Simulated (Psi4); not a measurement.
Br2Mg, singlet, geometry from GFN2-xTB (such geometries of metal compounds can be far from the true shape).

The Psi4 input:
```
memory 2 GB

molecule {
0 1
  Mg    0.71270673    0.02657021   -0.06912814
  Br   -0.31720719    1.71987554   -1.33607982
  Br    0.07285059   -1.72898533    1.35978090
}

set basis pcseg-1

energy('cam-b3lyp')
print_variables()
```

Q: What does this run give for the total energy, number of basis functions?

A: 
```yaml
total_energy: -5348.1849 Eh
number_of_basis_functions: 64
```
